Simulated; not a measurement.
Consider the formal exchange of groups at the Si–Si bond: `F[Si@@H](Cl)[Si@@H](F)Cl` + `CF` → `C[SiH](F)Cl` + `F[SiH](F)Cl`.

Computed with an electronic-structure code on PBE0-D4/def2-TZVP structures; ΔE is electronic, products minus reactants. CCSD(T)/CBS adds triple-zeta CCSD(T) − MP2 to the extrapolated MP2 energy (def2 sets, frozen cores). This one scheme is used for every species. Functionals use def2-TZVPP. Each species was taken in one conformer, which may not be the lowest.

`F[Si@@H](Cl)[Si@@H](F)Cl`:

```xyz
8

F    -1.630    0.034    1.683
Si   -0.576    0.736    0.716
Cl    0.934    1.511    1.852
Si    0.413   -0.849   -0.704
F    -0.707   -1.641   -1.516
Cl    1.556    0.202   -2.031
H    -1.260    1.846    0.017
H     1.271   -1.839   -0.018
```

`CF`:

Cartesian coordinates in Å:
```
C -0.054 0.019 0.021
F 1.170 -0.407 -0.443
H -0.754 -0.820 0.005
H -0.421 0.820 -0.625
H 0.060 0.389 1.042
```

`C[SiH](F)Cl`:

```xyz
8

C     0.566    0.785   -0.296
Si   -0.559   -0.594    0.185
F    -0.697   -1.615   -1.031
Cl    0.221   -1.624    1.771
H     0.160    1.322   -1.157
H     0.679    1.490    0.531
H     1.553    0.400   -0.559
H    -1.923   -0.163    0.556
```

`F[SiH](F)Cl`:

Z-matrix (Å, degrees):
```
Si
F 1 1.577
Cl 1 2.018 2 109.0
F 1 1.577 2 107.6 3 118.1
H 1 1.465 2 109.8 3 -122.4
```

```json
{"level": "BLYP-D4", "ΔE (kJ/mol)": "-257.0", "difference from CCSD(T)/CBS": "27.9"}
{"level": "r2SCAN-D4", "ΔE (kJ/mol)": "-280.1", "difference from CCSD(T)/CBS": "4.8"}
{"level": "CAM-B3LYP-D4", "ΔE (kJ/mol)": "-276.8", "difference from CCSD(T)/CBS": "8.1"}
{"level": "ωB97M-V", "ΔE (kJ/mol)": "-284.2", "difference from CCSD(T)/CBS": "0.7"}
{"level": "r2SCAN0", "ΔE (kJ/mol)": "-285.9", "difference from CCSD(T)/CBS": "-1.0"}
{"level": "BHLYP", "ΔE (kJ/mol)": "-283.6", "difference from CCSD(T)/CBS": "1.3"}
{"level": "LC-ωPBE", "ΔE (kJ/mol)": "-276.0", "difference from CCSD(T)/CBS": "8.9"}
{"level": "RPA@PBE/def2-TZVPP", "ΔE (kJ/mol)": "-270.7", "difference from CCSD(T)/CBS": "14.2"}
{"level": "MP2/def2-QZVPP", "ΔE (kJ/mol)": "-299.9", "difference from CCSD(T)/CBS": "-15.0"}
{"level": "CCSD/CBS(def2)", "ΔE (kJ/mol)": "-286.7", "difference from CCSD(T)/CBS": "-1.8"}
{"level": "CCSD(T)/CBS", "ΔE (kJ/mol)": "-284.9", "difference from CCSD(T)/CBS": "0"}
```

Largest T1 diagnostic among the species: 0.011.

From PBE to PBE0 (25 % exact exchange), in def2-TZVPP and without D4, ΔE moves by −11.5 kJ/mol. Leaving LDA and LC-ωPBE aside and taking each functional with its dispersion term where it has one, the values, not all of them listed here, spread over 34.6 kJ/mol, from r2SCAN0-D4 to revPBE-D4. LDA lies −12.5 kJ/mol from PBE without D4. The D4 term adds +4.6 kJ/mol with B3LYP and +3.0 kJ/mol with PBE0; it sums over pairs of atoms, weighted by their polarisabilities, and B3LYP, whose exchange is more repulsive, gets the larger term.

B3LYP here is the variant with VWN-RPA as its local correlation; programs differ in this.

CCSD(T)/CBS has its own doubt, a few kJ/mol and more with outer-core shells, so smaller differences from it don't rank the levels.

Wall times of runs on species here (5 to 8 atoms): BLYP-D4/def2-TZVPP single point (4 runs), 0.55 to 2.8 s each; PBE0-D4/def2-TZVPP single point (4 runs), 0.55 to 5 s each; B3LYP-D4/def2-TZVPP single point (4 runs), 0.8 to 7.5 s each; B97M-V/def2-TZVPP single point (4 runs), 2.6 to 14 s each; MP2/def2-QZVPP single point (3 runs), 15 to 30 s each; PBE0-D4/def2-TZVP vibrational analysis (4 runs), 7.5 s to 2.7 min each. They ran on 2 to 4 threads of Arm Neoverse V1 (where recorded). Some hosts were shared, and the program was a development build.
